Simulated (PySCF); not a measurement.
## Core levels of `N#[C][Ag]<-[C-]#[O+]`, C₂AgNO

Geometry:
```csv
atom,x (Å),y (Å),z (Å)
Ag1,0.009,-0.007,-0.008
C2,0.086,0.038,2.021
O3,0.130,0.056,3.145
C4,-0.061,-0.072,-2.029
N5,-0.089,-0.125,-3.191
```

Method: core levels at PBE0/pcJ-1 (dyall-v2z on Ag), isolated molecule, Gaussian nuclear model, structure from PBE0-D3(BJ)/def2-SVP; PySCF integrals, density fitting.

Spinor energies are not binding energies: they lack relaxation and carry the functional's self-interaction error, while the splittings of deep shells compare well with spectra.

**Question.** List the spinor energies −ε of Ag1 between 25 eV and 9 keV with their spin–orbit splittings (2c X2C, spin–orbit coupling included (SNSO)).

**Answer.** 
```
shell  −ε (eV)  splitting (eV)
   2s   3760.4                
2p1/2   3491.6          174.95
2p3/2   3316.7                
   3s    700.8                
3p1/2    593.7           31.25
3p3/2    562.5                
3d3/2    373.4            6.19
3d5/2    367.2                
   4s   102.78                
4p1/2    68.54            5.20
4p3/2    63.34
```

**Question.** What binding energies does ΔSCF with one localised hole give?

**Answer.** 
```csv
atom,line,binding energy (eV),−ε less binding energy (eV),partner line (eV)
Ag1,3d5/2,375.34,-8.17,3d3/2 381.52
```

−ε falls short of the binding energy where the functional's self-interaction lifts the orbital by more than relaxation lowers the ion. The partner line adds the orbital splitting. Absolute values are off by a few eV, shifts between compounds are better.

Run time: the PySCF run behind this (5 atoms in its input) took 79 s (wall time) on one thread of Intel Xeon Platinum 8259CL, with a peak memory of 1.1 GiB. The host was shared with other jobs.
